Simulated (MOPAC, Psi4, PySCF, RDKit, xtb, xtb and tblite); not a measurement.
Two geometries of C5H6O, SMILES C#CCCC=O, singlet, relaxed at GFN2-xTB with one dihedral held; other torsions can differ between them too.

Structure A

```
12

C      2.4108     0.5812     0.3718
C      1.3991    -0.0561     0.4166
C      0.1872    -0.8479     0.5119
C     -0.8968    -0.4627    -0.5211
C     -0.4982     0.6613    -1.4357
O     -1.1988     1.5897    -1.7228
H      3.2927     1.1469     0.3244
H     -0.2147    -0.7182     1.5201
H      0.4611    -1.9005     0.3987
H     -1.8290    -0.1933    -0.0228
H     -1.1007    -1.3169    -1.1734
H      0.5160     0.5517    -1.8637
```

Structure B

```
12

C     -0.2718    -3.7801    -0.6020
C      0.3250    -2.8306    -1.0188
C      1.0285    -1.6593    -1.4972
C      0.8584    -0.4638    -0.5459
C      2.1633     0.0383     0.0023
O      3.2507    -0.3830    -0.2704
H     -0.7825    -4.6246    -0.2472
H      2.0955    -1.8953    -1.5690
H      0.6690    -1.4136    -2.4990
H      0.3684     0.3783    -1.0410
H      0.2291    -0.7323     0.3076
H      2.0369     0.8777     0.7155
```

Q: Which is lower in energy at the level DF-MP2 (frozen core)/cc-pVTZ // GFN2-xTB run with Psi4, and by how much?

A: B is lower, by 3.08 kcal/mol (dihedral C2–C3–C4–C5: 0° in A, 120° in B).

E(B) − E(A) in kcal/mol at the other levels, on the same two geometries: GFN2-xTB (xtb and tblite) -2.13; MMFF94 // GFN2-xTB (RDKit) -3.98; PBE/def2-TZVP // GFN2-xTB (Psi4) -3.56; PBE-D3(BJ)/def2-TZVP // GFN2-xTB (Psi4) -3.33; HF/cc-pVTZ // GFN2-xTB (Psi4) -3.57; UFF // GFN2-xTB (RDKit) -1.13; AM1, restricted, heats of formation // GFN2-xTB (MOPAC) -1.38; PM6, restricted, heats of formation // GFN2-xTB (MOPAC) -1.08; GFN1-xTB // GFN2-xTB (xtb) -1.89; restricted B3LYP/6-31G*, spherical d, density fitting // GFN2-xTB (PySCF) -3.58; restricted MP2 (frozen core)/3-21G // GFN2-xTB (PySCF) -4.68; restricted Hartree-Fock/LANL2DZ // GFN2-xTB (PySCF) -2.98; restricted B3LYP/LANL2DZ // GFN2-xTB (PySCF) -3.02.
